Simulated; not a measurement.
A set of 12 reactions (ligand exchange), with CCSD(T)/CBS values in kJ/mol:

```json
{"reaction": "`N=C([SeH])[SiH2]Cl` + HBr → `Cl[SiH2]Br` + `N=C[SeH]`", "ΔE": "-89.1"}
{"reaction": "`C[BH][AlH][F]` + `CC(C)N` → `CC(C)[NH][AlH][F]` + `BC`", "ΔE": "-128.9"}
{"reaction": "`C[N](C)[In]([CH3])[Br]` + H₂S → `[CH3][In]([SH])[Br]` + `CNC`", "ΔE": "-75.0"}
{"reaction": "`COCS[SiH3]` + `OB(O)O` → `OB(O)O[SiH3]` + `COCS`", "ΔE": "-31.5"}
{"reaction": "`COB(N)Br` + CH₃OH → `COB(N)OC` + HBr", "ΔE": "-30.2"}
{"reaction": "`CC(C)[Si]Cl` + `CNC` → `CN(C)[Si]Cl` + `CCC`", "ΔE": "-144.2"}
{"reaction": "`[NH]=[W](=[NH])([NH2])[OH]` + HCl → `[NH]=[W](=[NH])([NH2])[Cl]` + H₂O", "ΔE": "-49.4"}
{"reaction": "`[Cl][Zr]([Cl])([Cl])[I]` + NH₃ → `[NH2][Zr]([Cl])([Cl])[Cl]` + HI", "ΔE": "82.3"}
{"reaction": "`Cl[SiH2][SiH]1CC1` + H₂S → `S[SiH]1CC1` + `[SiH3]Cl`", "ΔE": "-47.0"}
{"reaction": "`[NH2][In]([Cl])[Cl]` + H₂Se → `[Cl][In]([Cl])[SeH]` + NH₃", "ΔE": "-101.4"}
{"reaction": "`B[Si](O)([SiH3])Cl` + HCl → `O[Si]([SiH3])(Cl)Cl` + BH₃", "ΔE": "-136.1"}
{"reaction": "`C[Si](F)(F)Cl` + HBr → `C[Si](F)(Cl)Br` + H–F", "ΔE": "53.9"}
```

Computed with an electronic-structure code on PBE0-D4/def2-TZVP structures; ΔE is electronic, products minus reactants. CCSD(T)/CBS adds triple-zeta CCSD(T) − MP2 to the extrapolated MP2 energy (def2 sets, frozen cores). This one scheme is used for every species. Functionals use def2-TZVPP. def2 core potentials past Kr. For Br, I, In, Se, W, Zr outer-core shells are correlated without core-valence functions, which leaves a few kJ/mol of doubt a bond. Scalar relativity is left out up to krypton. Each species was taken in one conformer, which may not be the lowest. Close contacts that the SMILES don't draw, and that count in the energies: Cl···B 2.33 Å in `B[Si](O)([SiH3])Cl`.

(1) Give the mean, mean absolute and largest difference (level minus CCSD(T)/CBS, kJ/mol) for: PBE-D4, r2SCAN-D4, ωB97M-V, B2PLYP, PBE, r2SCAN, PBE0, MP2/def2-TZVPP, SCS-MP2/def2-TZVPP, CCSD/def2-TZVPP, CCSD(T)/def2-TZVPP, MP2/def2-QZVPP, MP2/CBS(def2), CCSD/CBS(def2). (Estimate.)

The largest T1 diagnostic in the set is 0.020, for `[NH]=[W](=[NH])([NH2])[OH]` (customary mark 0.02).

CCSD(T)/CBS is a level of theory with its own doubt, and the functionals carry their triple-zeta basis error, so these figures describe this set and don't rank the functionals.

## Answers

(1) The program gave:
```json
{"level": "PBE-D4", "mean": "5.3", "mean absolute": "9.0", "largest": "31.7"}
{"level": "r2SCAN-D4", "mean": "0.2", "mean absolute": "4.8", "largest": "12.2"}
{"level": "ωB97M-V", "mean": "-1.4", "mean absolute": "4.1", "largest": "-12.1"}
{"level": "B2PLYP", "mean": "-2.2", "mean absolute": "4.7", "largest": "11.1"}
{"level": "PBE", "mean": "4.6", "mean absolute": "8.4", "largest": "32.3"}
{"level": "r2SCAN", "mean": "0.0", "mean absolute": "5.0", "largest": "-13.7"}
{"level": "PBE0", "mean": "1.0", "mean absolute": "6.8", "largest": "-19.4"}
{"level": "MP2/def2-TZVPP", "mean": "-2.1", "mean absolute": "4.5", "largest": "-11.2"}
{"level": "SCS-MP2/def2-TZVPP", "mean": "-2.8", "mean absolute": "4.5", "largest": "-9.9"}
{"level": "CCSD/def2-TZVPP", "mean": "-0.7", "mean absolute": "4.2", "largest": "10.6"}
{"level": "CCSD(T)/def2-TZVPP", "mean": "1.0", "mean absolute": "3.2", "largest": "7.4"}
{"level": "MP2/def2-QZVPP", "mean": "-2.7", "mean absolute": "6.1", "largest": "-13.7"}
{"level": "MP2/CBS(def2)", "mean": "-3.2", "mean absolute": "7.3", "largest": "-15.4"}
{"level": "CCSD/CBS(def2)", "mean": "-1.8", "mean absolute": "3.0", "largest": "-6.9"}
```

Wall-clock times of runs on species here (2 to 15 atoms): PBE-D4/def2-TZVPP single point (42 runs), 0.2 to 15 s each on 2 to 8 threads, plus one NVIDIA H100 GPU for 2 of the runs; r2SCAN-D4/def2-TZVPP single point (42 runs), 0.45 to 31 s each on 2 to 8 threads, plus one NVIDIA H100 GPU for 2 of the runs; CCSD(T)/def2-QZVPP single point (14 runs), 0.75 to 87 s each on 2 threads, plus one NVIDIA H100 GPU for 3 of the runs; wB97M-V/def2-TZVPP single point (42 runs), 0.55 to 35 s each on 2 to 8 threads, plus one NVIDIA H100 GPU for 2 of the runs; PBE0-D4/def2-TZVP relaxation (42 runs), 0.6 s to 2.3 min each on 2 to 8 threads, plus one NVIDIA H100 GPU for 3 of the runs; PBE0-D4/def2-TZVP vibrational analysis (33 runs), 0.8 s to 5.7 min each on 2 to 8 threads. They ran on various AMD EPYC, Arm Neoverse and Intel Xeon processors (where recorded). Some hosts and some GPUs were shared, and the program was a development build.
